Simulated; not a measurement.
Reactions of `[SiH3][GeH2][SH]`.

Isolated molecules relaxed with PBE0-D4/def2-TZVP; ΔE leaves out vibrations. CCSD(T)/CBS adds triple-zeta CCSD(T) − MP2 to the extrapolated MP2 energy (def2 sets, frozen cores). This one scheme is used for every species. Elements past krypton have def2 core potentials. For Ge, In, Mg outer-core shells are correlated without core-valence functions, which leaves a few kJ/mol of doubt a bond. Scalar relativity is left out up to krypton. Each species was taken in one conformer, which may not be the lowest.

Problem. Order these by ΔE at CCSD(T)/CBS, lowest first. (Best estimate.)
A. `[SiH3][GeH2][SH]` + H₂O → `[OH][GeH2][SiH3]` + H₂S
B. `[SiH3][GeH2][SH]` + `N[SiH2]S` → `N[SiH2]S[SiH3]` + `[SH][GeH3]`
C. `[SiH3][GeH2][SH]` + HCl → `[SH][GeH2][Cl]` + SiH₄
D. `[SiH3][GeH2][SH]` + `C[SiH2]SC#N` → `N#[C][GeH2][SH]` + `C[SiH2]S[SiH3]`
E. `[SiH3][GeH2][SH]` + `[SiH3][SiH2][SiH2][GeH3]` → `[SiH3][GeH2][SiH2][SiH2][GeH3]` + `[SiH3]S`
F. `[SiH3][GeH2][SH]` + `[OH][Mg][SH]` → `O[SiH2][GeH2][SH]` + `[MgH][SH]`
G. `[SiH3][GeH2][SH]` → `[SH][GeH3]` + `[SiH2]`
H. `[SiH3][GeH2][SH]` + `[CH3][In]([OH])[F]` → `[CH3][In]([F])[O][SiH3]` + `[SH][GeH3]`

Solution. D (-23.2 kcal/mol), H (-21.0 kcal/mol), C (-13.7 kcal/mol), B (-10.8 kcal/mol), E (-8.5 kcal/mol), A (+7.9 kcal/mol), F (+11.2 kcal/mol), G (+61.0 kcal/mol).

Largest T1 diagnostic: 0.016, for `[CH3][In]([OH])[F]`.

Wall-clock times of runs on species here: PBE0-D4/def2-TZVP vibrational analysis (18 runs), 0.8 s to 3.1 min each. They ran on 2 to 8 threads of various AMD EPYC, Arm Neoverse and Intel Xeon processors (where recorded), plus one NVIDIA H100 GPU for one of the runs. Some shared hosts and GPUs; development build.
